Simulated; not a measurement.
Values are calculated unless marked as measured or tabulated.
Valence configurations of the bohrium ion Bh+ (all share [Rn]). Code: a radial shooting solver on a logarithmic mesh with Libxc functionals. Model: Dirac Kohn-Sham, BLYP, spin-unpolarised, spherical densities, finite nucleus; open shells fill j = l - 1/2 first; Fermi nuclear charge, rms radius 5.97 fm (estimated from 0.836 A^(1/3) + 0.57 fm). Energies are relative to 5f14 6d4 7s2; eigenvalues in eV.

valence               E (eV)  e(5f5/2)  e(5f7/2)  e(6d3/2)  e(6d5/2)  e(7p1/2)
5f14 6d4 7s2           0.000   -46.131   -42.047   -13.433         -         -
5f12 6d4 7s2 7p2      81.655   -64.253   -59.902   -20.470         -   -11.285
5f14 6d3.5 7s2 7p0.5   2.451   -47.713   -43.626   -14.517         -    -9.328
5f13 6d4 7s2 7p1      36.978   -55.061   -50.845   -16.885         -   -10.065
5f14 6d3 7s2 7p1       5.192   -49.319   -45.229   -15.607         -    -9.829
5f14 6d4 7s1 7p1       5.785   -47.255   -43.171   -14.346         -    -9.357
5f14 6d5 7s1           3.050   -44.666   -40.585   -12.501   -10.788         -
5f12.5 6d4.5 7s2 7p1  55.639   -58.162   -53.881   -17.625   -15.353   -10.207
5f13 6d5 7s1 7p1      38.820   -53.335   -49.122   -15.775   -13.707    -9.650
5f13 6d5 7s2          32.792   -52.225   -48.012   -14.857   -12.830         -

NIST lists [Rn] 5f14 6d4 7s2 as the ground configuration; this level of theory agrees among the configurations tried. The energies are those of spherical spin-averaged densities, not of single terms.

Timing: 10 timed runs behind this took 0.26 to 0.28 s of wall time each (median 0.27 s), on one thread (processor not recorded).
